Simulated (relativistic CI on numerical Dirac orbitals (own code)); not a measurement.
**Hs CI: sensitivity of the levels to the model**

Base calculation: Dirac-Coulomb-Breit CI, KLI orbitals optimised for each configuration, model QED, unscaled Slater integrals.

Configurations in the expansion (outside the closed core 1s2): 2s²2p⁴, 2s2p⁵, 2p⁶, 2s²2p³3s, 2s²2p³3p, 2s²2p³3d, 2p⁵3s, 2p⁵3p, 2s2p⁴3s, 2p⁵3d, 2s2p⁴3p, 2s²2p³4s, 2s²2p³4p, 2s2p⁴3d, 2s²2p³4d, 2s²2p²3s², 2s²2p³4f, 2s²2p²3s3p, 2s²2p³5s, 2s²2p²3s3d, 2s²2p³5p, 2s²2p²3p², 2s²2p³5d, 2s²2p³5f, 2s²2p³5g, 2s²2p²3p3d, 2s²2p²3d², 2s2p³3s², 2s2p⁴4s, 2s2p⁴4p, 2s2p³3s3p, 2s2p⁴4d, 2s2p⁴4f, 2s2p³3s3d, 2s2p³3p², 2s2p³3p3d. Levels of other configurations are missing.

Variants: (1) valence Slater integrals scaled by 0.9; (2) QED terms removed; (3) configuration mixing switched off. Shifts of the energy above 2s²2p⁴ ³P2, in eV, for the lowest level and the first level of each name with at least 55 % of one term (blank where a level changes its place among those of its configuration and J or its character, or is not in the variant):

| Level | Base | Δ(1) | Δ(2) | Δ(3) |
| --- | --- | --- | --- | --- |
| 2s²2p⁴ ³P2 | 0.0 | 0.0 | 0.0 | 0.0 |
| 2s²2p⁴ ¹S0 | 111.7 | -8.1 | +0.1 | +1.5 |
| 2s²2p⁴ ³P1 | 9067.4 | +2.1 | +6.9 | -2.7 |
| 2s²2p⁴ ¹D2 | 9078.7 | -1.7 | +6.9 | -2.7 |
| 2s2p⁵ ³P°2 | 9807.9 | +4.2 | +69.3 | -1.6 |
| 2s2p⁵ ¹P°1 | 9962.4 | -9.7 | +69.4 | -1.0 |
| 2s²2p⁴ ³P0 | 18256.4 | -0.8 | +14.4 | +3.8 |
| 2s2p⁵ ³P°0 | 18923.4 | +4.7 | +76.5 | -3.2 |
| 2s2p⁵ ³P°1 | 18965.8 | -2.0 | +76.5 | -3.0 |
| 2p⁶ ¹S0 | 19842.3 | -2.1 | +138.5 | -10.1 |
| 2s²2p³3p ³P0 | 20637.2 | -9.3 | +13.6 | -0.5 |
| 2s²2p³3d ³P°0 | 20759.8 | -2.1 | +19.4 | -0.6 |
| 2s²2p³3s ³D°3 | 26764.5 | -0.1 | +1.7 | -2.5 |
| 2s²2p³3s ³S°1 | 26771.2 | +2.7 | +1.7 | -2.9 |

At this charge energies of transitions that change n are usually good to better than 1 %, and those within a shell (Δn = 0) to a few per cent.

Ionisation energy from the two ground configurations alone: base 37006 eV; QED terms removed 37025.7 eV. The NIST ASD value (theoretical) is 37000 eV.

LS names give the leading component of a level, which can be under half, so a name can repeat, a term be missing and a line seem to break the LS rules.

Run times: 4 timed runs behind this took 1.3 to 4.3 s of wall time each, on one thread (processor not recorded).
